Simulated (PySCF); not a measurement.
# Relativistic effects on the NMR shieldings of Ag(PMe3)F (C[P](C)(C)->[Ag][F], C₃H₉AgFP)

Geometry:
```
atom   x (Å)   y (Å)   z (Å)
 Ag1   0.019  -0.016  -2.564
  P2   0.001  -0.007  -0.264
  C3   1.272  -1.058   0.525
  C4   0.269   1.630   0.503
  C5  -1.559  -0.583   0.495
  H6   1.199  -1.021   1.623
  H7   2.270  -0.716   0.213
  H8   1.148  -2.096   0.184
  H9   1.234   2.033   0.166
 H10  -0.520   2.320   0.171
 H11   0.262   1.566   1.602
 H12  -2.384   0.061   0.159
 H13  -1.770  -1.608   0.158
 H14  -1.503  -0.563   1.594
 F15   0.029  -0.019  -4.521
```

Calculated values (PySCF 2.14 with density-fitted X2C routines): GIAO shieldings, PBE0/pcSseg-1 (x2c-TZVPall-2c with s functions decontracted on Ag, pcSseg-1 with s functions decontracted on P), no solvent, Gaussian nuclear model, PBE0-D3(BJ)/def2-SVP geometry.

Equivalent atoms are averaged.

Isotropic shieldings, SFX2C-1e:
| atoms | σ (ppm) |
| --- | --- |
| Ag1 | 3306 |
| P2 | 376.6 |
| F15 | 396.8 |
| C3/C4/C5 | 166.2 |
| H6/H7/H8/H9/H10/H11/H12/H13/H14 | 30.02 |

(1) What does spin–orbit coupling add to each value?

(2) How much does spin–orbit coupling lower the total energy, and what happens to the HOMO–LUMO gap?

Results:

(1) 
| atoms | place against the nearest atom past Zn | spin change | σ, full (ppm) |
| --- | --- | --- | --- |
| Ag1 | itself | +731 | 4037 |
| P2 | bonded | +14.9 | 391.6 |
| F15 | bonded | -2.4 | 394.4 |
| C3/C4/C5 | 2 bonds away | +0.9 | 167.1 |
| H6/H7/H8/H9/H10/H11/H12/H13/H14 | 3 bonds away | -0.02 | 29.99 |

Spin change: spin–orbit X2C less spin-free X2C; at a heavy nucleus it also holds the spin-dependent field terms, which shield all compounds of the element alike (a few ppm at F already). Among H and C the largest spin change is at C3/C4/C5 (2 bonds away): shielded by 0.9 ppm, so its chemical shift falls against a spin-free estimate.

(2) With screened-nuclear spin–orbit coupling the energy falls by 15.0 eV, nearly all of it in the cores of the heavy atoms; the gap goes from 6.81 to 6.75 eV.

Cost: of two timed runs behind this (inputs of 15 atoms), the shorter took 65 s of wall time and the longer 3.9 min, on one thread of Arm Neoverse V2. The hosts were shared with other jobs, which can slow a run.
